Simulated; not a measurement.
Reactions of CH$_{4}$AlFO, SMILES `[OH][AlH][CH2]F`.

Isolated molecules relaxed with PBE0-D4/def2-TZVP; ΔE leaves out vibrations. CCSD(T)/CBS is the MP2 limit (def2-TZVPP, def2-QZVPP) plus CCSD(T) − MP2 in def2-TZVPP, frozen cores. This one scheme is used for every species. Double bonds are as drawn, so ΔE can hold a change between cis and trans. DFT in def2-TZVPP. B3LYP here is the variant with VWN-RPA as its local correlation; programs differ in this. For Se outer-core shells are correlated without core-valence functions, which leaves a few kJ/mol of doubt a bond. Scalar relativity is left out up to krypton. Each species was taken in one conformer, which may not be the lowest. Close contacts that the SMILES don't draw, and that count in the energies: Se···Al 2.72 Å in `[OH][AlH][CH2][SeH]`; F···Al 2.04 Å in `[OH][AlH][S]BF`.

```tsv
reaction	PBE-D4 (eV)	B3LYP-D4 (eV)	B2PLYP (eV)	CCSD(T)/CBS(def2) (eV)
`[OH][AlH][CH2]F` + H₂Se → `[OH][AlH][CH2][SeH]` + H–F	-0.83	-0.72	-0.76	-0.94
`[OH][AlH][CH2]F` + `FBS` → `[OH][AlH][S]BF` + `CF`	-1.45	-1.44	-1.48	-1.59
`[OH][AlH][CH2]F` + H₂ → `[CH3][AlH][OH]` + H–F	-1.35	-1.34	-1.42	-1.50
`[OH][AlH][CH2]F` + `BC=C` → `B/C=C/CF` + `[OH][AlH2]`	-0.06	-0.04	-0.04	-0.03
`[OH][AlH][CH2]F` + `N=CF` → `F/C=N\CF` + `[OH][AlH2]`	0.19	0.21	0.22	0.26
```

Largest T1 diagnostic: 0.014, for `[OH][AlH][S]BF`.

Wall times of runs on species here (2 to 11 atoms): PBE-D4/def2-TZVPP single point (14 runs), 0.1 to 3.8 s each; PBE0-D4/def2-TZVP vibrational analysis (13 runs), 0.15 s to 2.9 min each. They ran on 2 to 4 threads of various AMD EPYC and Arm Neoverse processors (where recorded). Some hosts were shared with other jobs. The program was a development build.
